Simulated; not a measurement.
InH2(CF3) (CH2F3In). Total charge 0; singlet. Geometry PBE0-D4/def2-SVP; atoms count from 1.

```xyz
7

In    0.558    0.170    1.129
H     2.162   -0.438    1.292
H    -0.346    1.026    2.320
C    -0.430   -0.147   -0.842
F    -0.048   -1.284   -1.449
F    -0.124    0.860   -1.686
F    -1.771   -0.188   -0.765
```

In the def2 sets In takes a core potential; there is no spin–orbit coupling.

(1) Estimate the Mulliken populations from the PBE0/def2-TZVP orbitals of the program.

(2) And the Mayer bond orders between heavy atoms (over 0.3)?

Answers

(1) 
| atom | charge (e) |
| --- | --- |
| In1 | 0.39 |
| H2 | -0.07 |
| H3 | -0.07 |
| C4 | 0.27 |
| F5 | -0.17 |
| F6 | -0.17 |
| F7 | -0.17 |
Mulliken values depend strongly on the basis.

(2) In1–C4 0.87 (2.23 Å); C4–F5 1.08 (1.34 Å); C4–F6 1.06 (1.35 Å); C4–F7 1.08 (1.34 Å).
